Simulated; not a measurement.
Someone proposes this structure and relaxes it. BeH2 (intended: SMILES [BeH2]), bond Be1-H3 stretched by 0.9 A.

```xyz
3

Be     0.1286    -0.1650     0.2157
H      0.6702    -0.8669     1.1355
H     -0.7987     1.0319    -1.3513
```
Charge 0, spin multiplicity 1.

Q: What does the optimisation end at, by CCSD(T)/cc-pVDZ, restricted, no frozen orbitals?

A: After 7 energy evaluations the energy has fallen by 47.1 kcal/mol and the intended bonds are there. Against the start: Newly counted as bonds: Be1–H3 (2.18 → 1.34 Å). The end point (D∞h): minimum.

Final geometry:
```xyz
3

Be     0.0000     0.0000     0.0000
H      0.5688    -0.7353     0.9630
H     -0.5688     0.7353    -0.9630
```

Bonds are judged by distance (1.2 times the sum of covalent radii, 1.32 for bridging hydrogen, 1.5 where pieces are held stiffly; atoms across a flat four-ring of two O, N, S or halogen bridges, and doubly bridged s-block atoms, are not joined).

The first relaxation and Hessian took around 13 core-seconds (rough).
